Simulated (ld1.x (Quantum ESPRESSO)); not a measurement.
**Before and after: TM potential for neptunium**

ld1.x (Quantum ESPRESSO) 7.5 input, shortened:

```
&input
   title='Np', zed=93., rel=1, dft='PZ', iswitch=3,
   config='[Rn] 5f4 6d1 7s1.75 7p0.25'
 /
 &inputp
   pseudotype=2, tm=.true., lloc=0,
   nlcc=.false.
 /
4
7P  2  1   0.25   0.00  4.20  4.20  0.0
6D  3  2   1.00   0.00  3.00  3.00  0.0
5F  4  3   4.00   0.00  1.25  1.25  0.0
7S  1  0   1.75   0.00  2.45  2.45  0.0
 &test
   configts(1)='5f4 6d1 7s1.75 7p0.25'
 /
```

All-electron outer shells of the reference configuration (LDA (PZ), scalar-relativistic, ld1.x):

| shell | level (eV) | outermost node (bohr) | outermost maximum (bohr) |
| --- | --- | --- | --- |
| 6s | -50.56 | 0.76 | 1.31 |
| 6p | -24.50 | 0.87 | 1.58 |
| 5f | -4.78 | 0.43 | 1.02 |
| 7s | -4.72 | 1.71 | 3.38 |
| 6d | -2.72 | 1.05 | 2.35 |
| 7p | -1.41 | 2.17 | 4.85 |

Change: wave 7s (bound): rc 2.45 bohr becomes 7s (bound): rc 2.16 bohr.

Cutoffs: the cutoffs (Ry, on a coarse ladder) from which the occupation-weighted sum of valence levels, in a spherical-Bessel basis at the reference potential, stays within 10 and 1 mRy of its value at 400 Ry; they do not see the model core or the augmentation charge, which bear on the density cutoff. Errors are all-electron minus pseudo energies relative to the spin-unpolarised reference configuration.

Q: How do hardness, ghosts and transferability respond?

A: The potential gets neither clearly harder nor softer (140 Ry and 160 Ry → 140 Ry and 160 Ry); a bound ghost appears in s, which as a rule spoils a file; the number of tests that count goes from 9 to 5; of the 5 tests that both files solve, the error grows in 5 and shrinks in 0 by more than 15 % and 0.3 meV (median size 14.2 → 44.0 meV). That the errors move this way runs against the usual rule that smaller radii transfer better.

```tsv
quantity	base	changed
cutoff, loose	140 Ry	140 Ry
cutoff, tight	160 Ry	160 Ry
loose cutoff by channel (10 mRy a level)	p 6 Ry, d 8 Ry, f 110 Ry, s 12 Ry	p 6 Ry, d 8 Ry, f 110 Ry, s 21 Ry
bound ghosts	none	s (extra level of the local part)
tests counted (converged, no solver errors)	9 of 9	5 of 9
error for 5f4 6d1 7s2 7p0, meV [ΔE -0.82 eV]	+1.0	+2.3
error for 5f4 6d1 7s1 7p0, meV [ΔE 6.23 eV]	+14	+44
error for 5f4 6d1 7s0 7p0, meV [ΔE 18.78 eV]	+97	+139
error for 5f4 6d1 7s0 7p2, meV [ΔE 6.18 eV]	+9.7	+43
error for 5f4 6d1 7s0 7p1, meV [ΔE 10.47 eV]	+34	+69
s: phases at 4.53 bohr within 0.05 rad from the reference energy up to (Ry; the scan ends near 5)	0.0	0.6
p: phases at 4.53 bohr within 0.05 rad from the reference energy up to (Ry; the scan ends near 5)	1.2	1.3
d: phases at 4.53 bohr within 0.05 rad from the reference energy up to (Ry; the scan ends near 5)	0.7	0.8
f: phases at 4.53 bohr within 0.05 rad from the reference energy up to (Ry; the scan ends near 5)	n/a	n/a
```

Changed file: Tests not counted: 5f4 6d0 7s2 7p1 (solver errors, printed error -22.3 eV); 5f3 6d2 7s1 7p0 (solver errors, printed error -3.6 eV); 5f4 6d1 7s1.75 7p0.25 (spin-polarised) (solver errors, printed error -7.0 eV); 5f4 6d1 7s2 7p0 (spin-polarised) (solver errors, printed error -13.0 eV). ld1.x printed “convergence not achieved” for 1 of the counted tests; its residual had stalled under 1e-8, short of the target of 1e-14. A true bound ghost makes a file unfit for plane-wave use even where its test errors are small: the radial tests pick states by their node count and pass the ghost by. Where a test does run into it, the solver fails or the error is huge.

The phases are scanned on a grid, which can step over a narrow ghost, so a range of agreement may be shorter than given.

Cost: of two timed runs behind this, the shorter needed 3.3 s of wall time and the longer 3.6 s, on one thread (processor not recorded).
